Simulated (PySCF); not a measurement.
# Ionisation energy of Es⁷⁴⁺ by level of theory

Es⁷⁴⁺ [Ar] 3d7 (4F) → Es⁷⁵⁺ [Ar] 3d6 (5D), as a difference of total energies. Calculation: PySCF 2.14, in an even-tempered Gaussian basis (17 s from 25 bohr⁻², ratio 2.5; 13 p from 32 bohr⁻², ratio 2.5; 7 d from 32 bohr⁻², ratio 2.5; 4 f from 120 bohr⁻², ratio 2.7; 3 g from 190 bohr⁻², ratio 2.7); scalar relativity by spin-free X2C-1e. Correlated levels: outer shells: [Ne] frozen; virtual orbitals above 40 to 60 times the deepest correlated orbital energy dropped. The calculations carry no spin-orbit coupling.

```csv
method,ionisation energy (eV)
UHF,9633.6
LDA,9630.7
PBE,9633.0
PBE0,9633.7
r2SCAN,9636.2
B3LYP,9634.1
BP86,9634.3
MP2 (outer shells),9634.8
SCS-MP2 (outer shells),9635.0
```

Spin-orbit coupling is strong in these open shells (close to jj coupling). The scalar numbers leave it out and a first-order estimate fails, so it can dominate the gap to the real levels.

Breit and QED terms and the two-electron picture change are absent.

For comparison: 9530 ± 90 eV (theoretical estimate listed by NIST; NIST Atomic Spectra Database, ionization energies).
